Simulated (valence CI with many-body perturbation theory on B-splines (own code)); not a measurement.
# E1 line list for Rn LXXXI

Calculated by valence CI with perturbative core correlation (CI+MBPT): four valence electrons over a frozen Dirac-Fock core [He], a basis of 11 s, 11 p, 9 d, 7 f, 5 g, 2 h, 1 i functions for each j, with the one-electron correlation potential Σ1 (screened to all orders), the two-electron term Σ2, the three-electron term Σ3, Breit, model QED; selected single and double excitations, second order for the rest (own B-spline code, finite nucleus).

No measured spectrum was set against this ion. As an estimate, large intervals hold to a few tenths of a per cent, small ones and those within an open d or f shell to about a per cent.

Lines 101 to 150 of 227 in falling wavelength, among levels below 19430 eV, chosen from the strongest by gf and those to the six lowest levels. Wavelengths and rates use the calculated energies. Electric multipoles are in the length gauge, E1 and E2 with the static RPA response of the core. Weak lines are less certain than strong ones. Lines between different terms over intervals too small for the method are left out, as are lines whose strength nearly cancels. The highest levels of a list are the least certain.

Levels are named by their leading jj configuration (3d3/2^4 stands for four electrons in 3d with j = 3/2), which in mixed levels can hold well under half, so a name can repeat and another be missing. Letters in brackets count levels of one name in rising energy.

```csv
λ vac (nm),Upper,Lower,A (s⁻¹),S (a.u.)
0.3647,(2s 2p1/2 2p3/2^2) J=1 [b],(2s^2 2p1/2 2p3/2) J=1,2.15e+12,1.54e-04
0.3637,(2s 2p3/2^3) J=1,(2s^2 2p3/2^2) J=2,7.73e+13,5.51e-03
0.3629,(2p1/2^2 2p3/2^2) J=2,(2s 2p1/2^2 2p3/2) J=2,4.39e+13,5.18e-03
0.3599,(2p1/2 2p3/2^3) J=2,(2s 2p1/2 2p3/2^2) J=3,2.22e+13,2.55e-03
0.1038,(2s 2p1/2^2 3s) J=1,(2s 2p1/2^2 2p3/2) J=1,7.97e+13,1.32e-04
0.1033,(2s 2p1/2^2 3s) J=0,(2s 2p1/2^2 2p3/2) J=1,4.79e+14,2.61e-04
0.1033,(2p1/2^2 2p3/2 3s) J=2,(2p1/2^2 2p3/2^2) J=2,2.55e+14,6.93e-04
0.1032,(2p1/2^2 2p3/2 3s) J=1,(2p1/2^2 2p3/2^2) J=2,4.21e+14,6.84e-04
0.1029,(2s 2p1/2 2p3/2 3s) J=3,(2s 2p1/2 2p3/2^2) J=3,2.29e+14,8.62e-04
0.1028,(2s 2p1/2 2p3/2 3s) J=2 [a],(2s 2p1/2 2p3/2^2) J=2 [a],2.28e+14,6.11e-04
0.1028,(2s 2p1/2^2 3s) J=1,(2s 2p1/2^2 2p3/2) J=2,4.28e+14,6.89e-04
0.1027,(2s^2 2p1/2 3s) J=1,(2s^2 2p1/2 2p3/2) J=2,4.20e+14,6.74e-04
0.1026,(2s^2 2p1/2 3s) J=0,(2s^2 2p1/2 2p3/2) J=1,5.08e+14,2.71e-04
0.1026,(2s 2p1/2 2p3/2 3s) J=2 [b],(2s 2p1/2 2p3/2^2) J=3,3.51e+14,9.35e-04
0.1025,(2s^2 2p1/2 3s) J=1,(2s^2 2p1/2 2p3/2) J=1,8.30e+13,1.33e-04
0.1025,(2s 2p1/2 2p3/2 3s) J=1 [a],(2s 2p1/2 2p3/2^2) J=2 [a],3.84e+14,6.13e-04
0.1025,(2s^2 2p3/2 3s) J=2,(2s^2 2p3/2^2) J=2,2.59e+14,6.86e-04
0.1024,(2s^2 2p3/2 3s) J=1,(2s^2 2p3/2^2) J=2,4.27e+14,6.79e-04
0.09523,(2s 2p1/2^2 3d3/2) J=1,(2s 2p1/2^2 2p3/2) J=1,3.77e+14,4.82e-04
0.09519,(2s 2p1/2^2 3d3/2) J=2,(2s 2p1/2^2 2p3/2) J=1,2.40e+13,5.11e-05
0.09444,(2s 2p1/2^2 3d3/2) J=1,(2s 2p1/2^2 2p3/2) J=2,8.22e+13,1.03e-04
0.09442,(2s 2p1/2 2p3/2 3d3/2) J=2 [a],(2s 2p1/2 2p3/2^2) J=2 [a],2.68e+14,5.57e-04
0.09440,(2s 2p1/2^2 3d3/2) J=2,(2s 2p1/2^2 2p3/2) J=2,4.85e+14,1.01e-03
0.09439,(2s^2 2p1/2 3d3/2) J=2,(2s^2 2p1/2 2p3/2) J=2,4.44e+14,9.22e-04
0.09430,(2s 2p1/2 2p3/2 3d3/2) J=2 [b],(2s 2p1/2 2p3/2^2) J=3,3.73e+14,7.72e-04
0.09426,(2s^2 2p1/2 3d3/2) J=2,(2s^2 2p1/2 2p3/2) J=1,4.94e+13,1.02e-04
0.09418,(2s^2 2p1/2 3d3/2) J=1,(2s^2 2p1/2 2p3/2) J=2,7.87e+13,9.73e-05
0.09407,(2s^2 2p3/2 3d3/2) J=2,(2s^2 2p3/2^2) J=2,3.08e+14,6.33e-04
0.09406,(2s^2 2p1/2 3d3/2) J=1,(2s^2 2p1/2 2p3/2) J=1,4.18e+14,5.15e-04
0.09401,(2s^2 2p3/2 3d3/2) J=3,(2s^2 2p3/2^2) J=2,9.74e+13,2.79e-04
0.09397,(2s^2 2p3/2 3d3/2) J=1,(2s^2 2p3/2^2) J=2,5.34e+14,6.56e-04
0.09350,(2s 2p1/2^2 3d5/2) J=2,(2s 2p1/2^2 2p3/2) J=1,2.54e+15,5.12e-03
0.09299,(2s 2p1/2 2p3/2 3p3/2) J=3 [a],(2s^2 2p3/2^2) J=2,9.23e+12,2.57e-05
0.09288,(2s 2p1/2^2 3d5/2) J=3,(2s 2p1/2^2 2p3/2) J=2,2.85e+15,7.88e-03
0.09287,(2s^2 2p3/2 3d5/2) J=1,(2s^2 2p3/2^2) J=0,2.81e+15,3.33e-03
0.09279,(2s^2 2p1/2 3d5/2) J=2,(2s^2 2p1/2 2p3/2) J=2,2.83e+14,5.57e-04
0.09278,(2s 2p1/2 2p3/2 3p3/2) J=2 [a],(2s^2 2p3/2^2) J=2,8.04e+13,1.59e-04
0.09275,(2s^2 2p1/2 3d5/2) J=3,(2s^2 2p1/2 2p3/2) J=2,2.85e+15,7.85e-03
0.09274,(2s 2p1/2^2 3d5/2) J=2,(2s 2p1/2^2 2p3/2) J=2,2.41e+14,4.75e-04
0.09267,(2s^2 2p1/2 3d5/2) J=2,(2s^2 2p1/2 2p3/2) J=1,2.48e+15,4.87e-03
0.09259,(2s 2p1/2 2p3/2 3p3/2) J=2 [b],(2s^2 2p3/2^2) J=2,9.07e+14,1.78e-03
0.09254,(2s^2 2p3/2 3d5/2) J=2,(2s^2 2p3/2^2) J=2,1.11e+15,2.17e-03
0.09250,(2s 2p1/2 2p3/2 3p3/2) J=3 [b],(2s^2 2p3/2^2) J=2,1.74e+15,4.75e-03
0.09245,(2s 2p1/2 2p3/2 3p3/2) J=1 [b],(2s^2 2p3/2^2) J=2,5.59e+12,6.54e-06
0.09241,(2s^2 2p3/2 3d5/2) J=3,(2s^2 2p3/2^2) J=2,2.93e+15,7.99e-03
0.09235,(2s 2p1/2^2 3p3/2) J=2,(2s^2 2p1/2 2p3/2) J=2,1.50e+13,2.91e-05
0.09232,(2s^2 2p3/2 3d5/2) J=1,(2s^2 2p3/2^2) J=2,2.59e+14,3.02e-04
0.09223,(2s 2p1/2^2 3p3/2) J=2,(2s^2 2p1/2 2p3/2) J=1,1.44e+14,2.78e-04
0.09197,(2s 2p1/2 2p3/2 3p3/2) J=3 [c],(2s^2 2p3/2^2) J=2,7.86e+13,2.11e-04
0.09183,(2s 2p1/2 2p3/2 3p3/2) J=2 [d],(2s^2 2p3/2^2) J=2,1.63e+13,3.11e-05
```

Cost: the calculation behind this took 3.4 min (wall time) on one thread of Arm Neoverse V2. The host was shared, so the time is rough.
